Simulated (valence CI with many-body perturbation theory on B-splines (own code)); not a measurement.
The numbers below are computed, except where a source is named.
# A CI+MBPT run for Es94+

The program does CI of the valence electrons with many-body perturbation theory for a frozen closed Dirac-Fock core.

Command, and the settings that its task file holds:

```sh
python run_cv.py task.json out
```

```
atom Es  Z=99  mass_number=252  rms_radius_fm=5.8505
core [He]
valence 2s2 2p1
avg = 1
basis = S
breit = 1
cap = 10000
capref = 1200
cscale = 1
de = 0.0
dress = 0
eps = 2e-08
extrap = 1
h = 0.27
hh = 1
l2 = 3
lcore = 6
maxit = 60
n2 = 5
natural = 1
nlev = 21
nno = [3, 3, 3, 2, 1]
nroot = 26
ns = 4
nsp = [3, 3, 2, 1, 0]
pt2 = 1
qed = 1
rpa = 1
s1 = 1
s2 = 1
s3 = 1
screen = 1
tol = 2e-05
whole = 1
```

Log. The first blocks belong to the next ion, which gives the ionisation energy. Fields: 2J, parity (1 odd), roots, reference size, generating configurations, candidates as configurations/state functions, variational space P, stored matrix elements, Davidson steps; e2 is the range of second-order energies in hartree. The first line gives the box (bohr), its intervals, the orbitals and the steps of their self-consistent field. Window is the range of levels sought, series limit the energy at which the first omitted orbital would enter, core excitation an estimate of the first excitation out of the core, left out the lowest levels not solved, and shifts from estimates the range by which levels moved from their first estimate, all in cm⁻¹.

```
rmax 0.6 intervals 51 orbitals 36 references ['2s2 2p', '2s 2p2', '2p3'] scf 2 t 0.3
2J=0 par=0 roots 2 ref 15 generators 2 cand 92/92 P 107/107 nnz 0 it 0
   second order: generators 3 cand 0/0 e2 -0.00000 -0.00000
2J=0 par=1 roots 2 ref 11 generators 2 cand 73/73 P 84/84 nnz 0 it 0
   second order: generators 3 cand 0/0 e2 -0.00000 -0.00000
2J=2 par=1 roots 2 ref 28 generators 2 cand 188/188 P 215/215 nnz 0 it 0
2J=2 par=1 roots 2 ref 28 generators 2 cand 1/1 P 216/216 nnz 0 it 0
   second order: generators 2 cand 0/0 e2 -0.00000 -0.00000
reference levels 291, estimated 143, window 179955791 1/cm; series limit 263176275, core excitation 922551186
2J=1 par=1 roots 7 ref 32 generators 6 cand 85/109 P 1667/2446 nnz 0 it 4
2J=1 par=1 roots 7 ref 32 generators 7 cand 68/83 P 1682/2473 nnz 0 it 4
   second order: generators 11 cand 126/158 e2 -0.00000 -0.00000
2J=1 par=0 roots 8 ref 34 generators 7 cand 100/120 P 1703/2522 nnz 8.1e+05 it 3
2J=1 par=0 roots 8 ref 34 generators 8 cand 84/97 P 1718/2546 nnz 8.3e+05 it 4
   second order: generators 11 cand 69/73 e2 -0.00000 -0.00000
2J=3 par=1 roots 6 ref 47 generators 7 cand 444/824 P 1492/2966 nnz 1.2e+06 it 5
2J=3 par=1 roots 6 ref 47 generators 9 cand 395/819 P 1520/3024 nnz 1.2e+06 it 3
   second order: generators 11 cand 492/1045 e2 -0.00000 -0.00000
2J=3 par=0 roots 5 ref 45 generators 6 cand 564/1105 P 1455/2929 nnz 1.2e+06 it 4
2J=3 par=0 roots 5 ref 45 generators 7 cand 376/721 P 1480/2972 nnz 1.2e+06 it 3
   second order: generators 8 cand 351/678 e2 -0.00000 -0.00000
2J=5 par=0 roots 3 ref 39 generators 4 cand 532/1307 P 1390/3026 nnz 1.3e+06 it 4
2J=5 par=0 roots 3 ref 39 generators 5 cand 335/819 P 1426/3120 nnz 1.4e+06 it 3
   second order: generators 6 cand 299/725 e2 -0.00000 -0.00000
2J=5 par=1 roots 2 ref 36 generators 3 cand 515/1253 P 1342/2954 nnz 1.3e+06 it 4
2J=5 par=1 roots 2 ref 36 generators 4 cand 343/832 P 1369/3028 nnz 1.3e+06 it 3
   second order: generators 4 cand 316/758 e2 -0.00000 -0.00000
left out: unestimated 278412374, estimated 193942084, shifts from estimates -0 to 5
```

(1) What became of the run, and why?

Results:

(1) It gave no result: the setting left no core shell for the response of the core. The program said: "need at least one array to concatenate".

The run behind this lasted 3.4 s of wall time on one thread of Arm Neoverse V1. The host was shared with other jobs.
